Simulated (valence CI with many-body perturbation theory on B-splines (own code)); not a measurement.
Fm²⁷⁺: E2, M1 decay

Computed by configuration interaction combined with many-body perturbation theory (CI+MBPT): five valence electrons over a frozen Dirac-Fock core [Xe] 4f14, radial functions for each j: 7 s, 7 p, 8 d, 6 f, 4 g, 1 h, with the one-electron correlation potential Σ1 (screened to all orders), the two-electron term Σ2, the three-electron term Σ3, Breit, model QED; selected single and double excitations, second order for the rest, scaled by the run's own slope (own B-spline code, finite nucleus).

No measured spectrum was set against this ion. As an estimate, large intervals hold to a few tenths of a per cent, small ones and those within an open d or f shell to about a per cent. Among the levels kept, up to 440 cm⁻¹ of a level comes from second order outside the variational space, and about a tenth of that is noise between levels of different J, which matters for small intervals. Excitations out of the core, of the other parity, are not computed and may begin above about 97.5 eV (a cautious bound); beyond it only levels of the ground parity were kept, without lifetimes.

Lines 1 to 50 of 120 in falling wavelength, among levels below 786530 cm⁻¹, chosen from the decays that carry over 1 % of a level's rate. Wavelengths and rates use the calculated energies. Electric multipoles are in the length gauge, E1 and E2 with the static RPA response of the core. S is in atomic units (e²a₀⁴ for E2 and M2, e²a₀⁶ for E3), for M1 in squared Bohr magnetons. Weak lines are less certain than strong ones. Lines between different terms over intervals too small for the method are left out, as are lines whose strength nearly cancels.

Levels are named by their leading jj configuration (3d3/2^4 stands for four electrons in 3d with j = 3/2), which in mixed levels can hold well under half, so a name can repeat and another be missing. Letters in brackets count levels of one name in rising energy.

```csv
λ vac (nm),Upper,Lower,Type,A (s⁻¹),S (a.u.)
1629,(5d3/2^3 5d5/2^2) J=11/2,(5d3/2^3 5d5/2^2) J=7/2 [a],E2,4.36e-07,5.36e-03
1177,(5d3/2^3 5d5/2^2) J=9/2,(5d3/2^3 5d5/2^2) J=11/2,M1,4.86e+00,2.94e+00
683.4,(5d3/2^3 5d5/2^2) J=9/2,(5d3/2^3 5d5/2^2) J=7/2 [a],M1,2.95e+01,3.49e+00
553.5,(5d3/2^3 5d5/2^2) J=5/2 [b],(5d3/2^3 5d5/2^2) J=3/2 [a],M1,4.28e+01,1.61e+00
406.6,(5d3/2^3 5d5/2^2) J=1/2,(5d3/2^3 5d5/2^2) J=3/2 [a],M1,3.15e+02,1.57e+00
331.0,(5d3/2^3 5d5/2^2) J=7/2 [b],(5d3/2^3 5d5/2^2) J=7/2 [a],M1,5.06e+01,5.45e-01
264.3,(5d3/2^2 5d5/2^3) J=9/2 [c],(5d3/2^2 5d5/2^3) J=9/2 [b],M1,3.25e+02,2.23e+00
231.2,(5d3/2^3 5d5/2^2) J=3/2 [b],(5d3/2^3 5d5/2^2) J=5/2 [b],M1,1.42e+02,2.60e-01
218.9,(5d3/2^3 5d5/2^2) J=5/2 [b],(5d3/2^3 5d5/2^2) J=5/2 [a],M1,7.00e+02,1.63e+00
169.5,(5d3/2^2 5d5/2^3) J=3/2 [c],(5d3/2^2 5d5/2^3) J=5/2 [c],M1,7.05e+02,5.09e-01
163.1,(5d3/2^3 5d5/2^2) J=3/2 [b],(5d3/2^3 5d5/2^2) J=3/2 [a],M1,4.25e+02,2.73e-01
117.0,(5d3/2^2 5d5/2^3) J=1/2 [a],(5d3/2^3 5d5/2^2) J=3/2 [b],M1,4.35e+03,5.16e-01
114.6,(5d3/2^2 5d5/2^3) J=5/2 [d],(5d3/2^2 5d5/2^3) J=5/2 [b],M1,1.35e+03,4.52e-01
112.4,(5d3/2^3 5d5/2^2) J=3/2 [b],(5d3/2^3 5d5/2^2) J=5/2 [a],M1,3.40e+02,7.16e-02
110.0,(5d3/2^2 5d5/2^3) J=3/2 [a],(5d3/2^3 5d5/2^2) J=3/2 [b],M1,2.21e+03,4.35e-01
108.2,(5d3/2^2 5d5/2^3) J=5/2 [b],(5d3/2^3 5d5/2^2) J=3/2 [b],M1,2.74e+03,7.71e-01
93.37,(5d3/2^2 5d5/2^3) J=5/2 [d],(5d3/2^2 5d5/2^3) J=7/2 [a],M1,1.76e+03,3.19e-01
89.46,(5d3/2^2 5d5/2^3) J=5/2 [c],(5d3/2^3 5d5/2^2) J=3/2 [b],M1,1.52e+04,2.41e+00
88.12,(5d3/2^2 5d5/2^3) J=9/2 [a],(5d3/2^3 5d5/2^2) J=7/2 [b],M1,6.22e+03,1.58e+00
86.30,(5d3/2^2 5d5/2^3) J=7/2 [a],(5d3/2^3 5d5/2^2) J=5/2 [b],M1,1.09e+04,2.08e+00
86.18,(5d3/2^2 5d5/2^3) J=5/2 [a],(5d3/2^3 5d5/2^2) J=3/2 [a],M1,2.49e+03,3.54e-01
84.02,(5d3/2^2 5d5/2^3) J=5/2 [a],(5d3/2^3 5d5/2^2) J=7/2 [a],M1,8.01e+03,1.06e+00
83.66,(5d3/2 5d5/2^4) J=3/2 [a],(5d3/2^2 5d5/2^3) J=1/2 [b],M1,2.17e+03,1.89e-01
82.96,(5d3/2^3 5d5/2^2) J=5/2 [a],(5d3/2^4 5d5/2) J=5/2,M1,5.82e+04,7.39e+00
81.84,(5d3/2^2 5d5/2^3) J=1/2 [a],(5d3/2^3 5d5/2^2) J=1/2,M1,2.46e+04,1.00e+00
81.77,(5d3/2^2 5d5/2^3) J=7/2 [a],(5d3/2^3 5d5/2^2) J=9/2,M1,1.55e+04,2.52e+00
80.20,(5d3/2^2 5d5/2^3) J=1/2 [b],(5d3/2^3 5d5/2^2) J=3/2 [b],M1,1.65e+03,6.29e-02
79.08,(5d3/2^2 5d5/2^3) J=11/2,(5d3/2^3 5d5/2^2) J=9/2,M1,6.89e+03,1.52e+00
79.01,(5d3/2^2 5d5/2^3) J=5/2 [b],(5d3/2^3 5d5/2^2) J=7/2 [b],M1,7.41e+03,8.13e-01
78.40,(5d3/2 5d5/2^4) J=7/2 [a],(5d3/2^2 5d5/2^3) J=5/2 [c],M1,1.13e+04,1.61e+00
78.34,(5d3/2^2 5d5/2^3) J=3/2 [a],(5d3/2^3 5d5/2^2) J=1/2,M1,5.56e+03,3.97e-01
77.48,(5d3/2^2 5d5/2^3) J=9/2 [a],(5d3/2^3 5d5/2^2) J=9/2,M1,5.41e+02,9.32e-02
77.11,(5d3/2 5d5/2^4) J=5/2 [a],(5d3/2^2 5d5/2^3) J=3/2 [a],M1,1.36e+04,1.39e+00
76.83,(5d3/2 5d5/2^4) J=9/2,(5d3/2^2 5d5/2^3) J=7/2 [c],M1,9.32e+03,1.57e+00
75.51,(5d3/2 5d5/2^4) J=3/2 [a],(5d3/2^2 5d5/2^3) J=5/2 [c],M1,1.22e+04,7.80e-01
75.08,(5d3/2 5d5/2^4) J=7/2 [a],(5d3/2^2 5d5/2^3) J=9/2 [b],M1,1.04e+04,1.30e+00
74.53,(5d3/2^2 5d5/2^3) J=3/2 [a],(5d3/2^3 5d5/2^2) J=5/2 [b],M1,2.11e+04,1.30e+00
74.11,(5d3/2^2 5d5/2^3) J=11/2,(5d3/2^3 5d5/2^2) J=11/2,M1,4.01e+04,7.25e+00
73.68,(5d3/2^2 5d5/2^3) J=5/2 [b],(5d3/2^3 5d5/2^2) J=5/2 [b],M1,2.47e+04,2.20e+00
73.03,(5d3/2^2 5d5/2^3) J=7/2 [a],(5d3/2^3 5d5/2^2) J=7/2 [a],M1,2.52e+04,2.91e+00
72.69,(5d3/2^2 5d5/2^3) J=9/2 [a],(5d3/2^3 5d5/2^2) J=11/2,M1,1.55e+04,2.21e+00
72.03,(5d3/2 5d5/2^4) J=5/2 [b],(5d3/2^2 5d5/2^3) J=7/2 [c],M1,6.39e+03,5.32e-01
71.59,(5d3/2 5d5/2^4) J=11/2,(5d3/2^2 5d5/2^3) J=9/2 [b],M1,9.48e+03,1.55e+00
71.30,(5d3/2^2 5d5/2^3) J=9/2 [b],(5d3/2^3 5d5/2^2) J=7/2 [b],M1,7.17e+03,9.63e-01
69.65,(5d3/2^2 5d5/2^3) J=7/2 [b],(5d3/2^3 5d5/2^2) J=7/2 [b],M1,8.17e+03,8.19e-01
69.61,(5d3/2^2 5d5/2^3) J=5/2 [a],(5d3/2^3 5d5/2^2) J=5/2 [a],M1,1.14e+05,8.55e+00
69.59,(5d3/2^2 5d5/2^3) J=9/2 [a],(5d3/2^3 5d5/2^2) J=7/2 [a],M1,2.43e+04,3.03e+00
68.89,(5d3/2^3 5d5/2^2) J=7/2 [a],(5d3/2^4 5d5/2) J=5/2,M1,2.88e+04,2.79e+00
68.55,(5d3/2^2 5d5/2^3) J=5/2 [c],(5d3/2^3 5d5/2^2) J=7/2 [b],M1,2.38e+04,1.70e+00
68.12,(5d3/2^2 5d5/2^3) J=1/2 [a],(5d3/2^3 5d5/2^2) J=3/2 [a],M1,5.76e+04,1.35e+00
```

Run time: the calculation behind this took 17 min of wall time on one thread of Intel Xeon at 2.3 GHz. The host was shared with other jobs, which can slow a run.
